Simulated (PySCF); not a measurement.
# NMR parameters of (FGaO)3 ring

(FGaO)3 ring, F3Ga3O3.

Bonds: Ga1-F2 1.733 Å, Ga1-O3 1.777 Å, Ga1-O9 1.777 Å, O3-Ga4 1.777 Å, Ga4-F5 1.732 Å, Ga4-O6 1.778 Å, O6-Ga7 1.777 Å, Ga7-F8 1.733 Å, Ga7-O9 1.778 Å.

GIAO calculations in PySCF on the PBE0-D3(BJ)/def2-SVP structure: isolated species, non-relativistic, equivalent atoms averaged; basis pcSseg-1 (pcSseg-2 on Ga).

**Question.** Give the isotropic shieldings (ppm) with B3LYP, PBE, PBE0.

**Answer.** 
```csv
atoms,environment,B3LYP,PBE,PBE0
Ga1/Ga4/Ga7,"Ga bonded to F, 2 O",1529,1488,1552
F2/F5/F8,fluorine bonded to Ga,353.7,333.9,364.2
O3/O6/O9,oxygen bonded to 2 Ga,219.4,195.8,232.7
HOMO–LUMO gap (eV),–,6.35,4.42,6.98
```

**Question.** And the chemical shifts, against references computed in the same way?

**Answer.** 
```json
{"atoms": "Ga1/Ga4/Ga7", "nucleus, reference": "71Ga, [Ga(H2O)6]3+", "B3LYP": "270", "PBE": "260", "PBE0": "265"}
{"atoms": "F2/F5/F8", "nucleus, reference": "19F, CFCl3", "B3LYP": "-181.8", "PBE": "-189.1", "PBE0": "-187.0"}
{"atoms": "O3/O6/O9", "nucleus, reference": "17O, H2O", "B3LYP": "114.7", "PBE": "138.8", "PBE0": "101.8"}
```

**Question.** Which part of the shielding of Ga1/Ga4/Ga7 depends on the functional?

**Answer.** Diamagnetic: B3LYP 2643, PBE 2644, PBE0 2643 ppm; paramagnetic: B3LYP -1114, PBE -1156, PBE0 -1091 ppm. The diamagnetic part, set mainly by inner electrons, hardly moves; the paramagnetic part goes with low-lying magnetically allowed excitations and carries the spread.

**Question.** What couplings does PBE/pcJ-1 (pcSseg-1 on Ga) give?

**Answer.** 2J(F2,O3) = 22.1, 2J(O3,O6) = -6.3 Hz (averaged over equivalent pairs; isotopes 19F, 17O).

Relativistic effects, spin–orbit coupling among them, are left out; they matter for Ga and for the light atoms bonded to it. Unscaled 19F shifts against computed CFCl3 carry errors that often reach 10 to 50 ppm. Experimental scales use liquid or dissolved standards, which lie at an offset from isolated H2O (liquid H2O: subtract about 36 ppm).

Wall time of the runs with 9 atoms in the input: B3LYP/pcSseg-1 Ga:pcSseg-2 NMR shielding, 82 s; PBE/pcJ-1 Ga:pcSseg-1 indirect spin-spin coupling, 84 s; PBE/pcSseg-1 Ga:pcSseg-2 NMR shielding, 87 s; PBE0/pcSseg-1 Ga:pcSseg-2 NMR shielding, 2 min. They ran on one thread of Arm Neoverse V1. This isn't a like-for-like benchmark. The hosts were shared with other jobs, which can slow a run.
